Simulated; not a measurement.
Family: Si29H36, surface. Gas-phase values, no solvent. Each species was relaxed from one start; no search for lower structures was made at this level. All members: neutral, multiplicity 1. Level: PBE-D3(BJ)/def2-SVP.  The removal energy is E(N − 1 electrons) − E(N electrons) at the parent's geometry; ε(HOMO) is measured against the vacuum level.

```json
[
 {"species": "Si29H34S (one Si=S double bond)", "−ε(HOMO) (eV)": "5.13", "vertical ionisation energy (Delta-SCF) (eV)": "6.99"},
 {"species": "Si29H34O (one Si=O double bond)", "−ε(HOMO) (eV)": "5.47", "vertical ionisation energy (Delta-SCF) (eV)": "7.24"},
 {"species": "Si29H35-SH", "−ε(HOMO) (eV)": "5.81", "vertical ionisation energy (Delta-SCF) (eV)": "7.38"},
 {"species": "Si29H35-OH", "−ε(HOMO) (eV)": "6.02", "vertical ionisation energy (Delta-SCF) (eV)": "7.45"},
 {"species": "Si29H35-CH3", "−ε(HOMO) (eV)": "6.14", "vertical ionisation energy (Delta-SCF) (eV)": "withheld"},
 {"species": "Si29H36 nanodot", "−ε(HOMO) (eV)": "6.21", "vertical ionisation energy (Delta-SCF) (eV)": "7.55"}
]
```

Problem. Fit vertical ionisation energy (Delta-SCF) = a + b·x to the 5 complete rows by least squares, with x = −ε(HOMO) in eV. Give a, b and the rms residual, and predict the withheld value.

Solution. Means of the 5 rows: x̄ = 5.728, ȳ = 7.322 eV. Σ(x − x̄)² = 0.74848 and Σ(x − x̄)(y − ȳ) = 0.37172, so b = 0.497 and a = ȳ − b·x̄ = 4.475 eV. The rms residual is 0.029 eV. At x = 6.14 the line gives 7.53 eV. The run for Si29H35-CH3 gave 7.49 eV, so the line is off by 0.04 eV, within twice the rms residual.

Codes: unnamed code.
